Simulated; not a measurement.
Kinetic energies: the exact non-interacting value of the Kohn-Sham orbitals and orbital-free approximations, in hartree. Species: Ga2+ [Ar] 3d10 4s1; No+ [Rn] 5f14 7s1; Ni24+ [He] 2s2; Cn [Rn] 5f14 6d10 7s2. Calculated with a radial shooting solver on a logarithmic mesh with Libxc functionals: non-relativistic Kohn-Sham, exchange-only LDA, spin-polarised, spherical densities, point nucleus. Every spin shell is full or empty, so the densities are truly spherical. Functionals are evaluated on that one density, not self-consistently.

| functional | Ga2+ | No+ | Ni24+ | Cn |
|---|---|---|---|---|
| exact | 1918.19 | 32772.1 | 934.048 | 40918.2 |
| Thomas-Fermi | 1797.9 | 31377 | 829.55 | 39227 |
| von Weizsacker | 935.61 | 10681 | 809.70 | 12923 |
| TF + vW | 2733.5 | 42058 | 1639.2 | 52150 |
| TF + vW/9 | 1901.8 | 32564 | 919.51 | 40663 |
| TF + vW/5 | 1985.0 | 33513 | 991.49 | 41812 |
| LC94 | 1916.4 | 32784 | 920.10 | 40934 |
| APBEK | 1918.1 | 32789 | 920.42 | 40939 |
| revAPBEK | 1922.6 | 32829 | 927.33 | 40986 |
| Thakkar | 1907.6 | 32497 | 921.56 | 40564 |
| Pearson | 1893.9 | 32522 | 883.08 | 40615 |
| LKT | 2360.0 | 37530 | 1383.2 | 46655 |
| PG1 | 2267.9 | 36472 | 1317.3 | 45375 |
| DePristo-Kress | 1914.7 | 32707 | 909.44 | 40835 |
| Ernzerhof | 1909.1 | 32624 | 937.33 | 40734 |

Timing: 4 timed runs behind this took 0.05 to 0.32 s of wall time each, on one thread (processor not recorded).
